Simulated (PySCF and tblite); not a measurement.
Values are calculated unless marked as measured or tabulated.
C5H3BrO2S, numbered as in [O:1]=[c:2]1[cH:3][c:4]([SH:5])[c:6]([Br:7])[cH:8][o:9]1.

Free energies: B3LYP-D3(BJ)/cc-pVDZ (IEF-PCM, acetone) on GFN2-xTB structures plus GFN2-xTB thermal terms, symmetry and mirror images included. Conformers within 2.5 kcal/mol (GFN2-xTB free energy) were kept, 2 at most. GIAO shieldings: wB97X-D/pcSseg-1 (IEF-PCM, acetone). Shifts are against TMS (¹H), TMS (¹³C) at the same level. Codes: tblite and PySCF.

List the conformer-averaged shifts at 298.15 K.

¹H: 8.07 (H8, 1H), 6.53 (H3, 1H) ppm. ¹³C: 171.9 (C4), 166.2 (C2), 163.3 (C8), 121.0 (C6), 114.6 (C3) ppm.

How do the conformers differ?

Torsions listed: C3–C4–S5–H5.
| conformer | shape | weight % |
| --- | --- | --- |
| 1 | 0° | 68.3 |
| 2 | 180° | 31.7 |

```
signal      1      2  average
    H3   6.53   6.53     6.53
    H8   8.04   8.13     8.07
    C2  166.3  166.0    166.2
    C3  114.8  114.3    114.6
    C4  172.2  171.2    171.9
    C6  120.6  121.7    121.0
    C8  163.2  163.6    163.3
```

The minima are those of GFN2-xTB; planar forms about aryl–S or allylic bonds may be saddles in DFT. Spin–orbit effects of the heavy atoms on shieldings are missing. Other tautomers (keto or thione forms) aren't considered and may dominate. H on N, O and S are left out: they exchange, and hydrogen bonds move them by several ppm. At a carbon that bears Br the missing effect is some 10 ppm, beside I tens of ppm. Shifts are unscaled: against experiment ¹³C can be off by 15 ppm or more and ¹H by 0.8 ppm.


Conformer gaps in cc-pVDZ on xTB geometries can be 2 kcal/mol off for S=O, P=O and other polar bonds.

The calculation behind this (12 atoms in its input) needed 1.9 min of wall time on one thread of Arm Neoverse V1. The host was shared, so the time is rough.
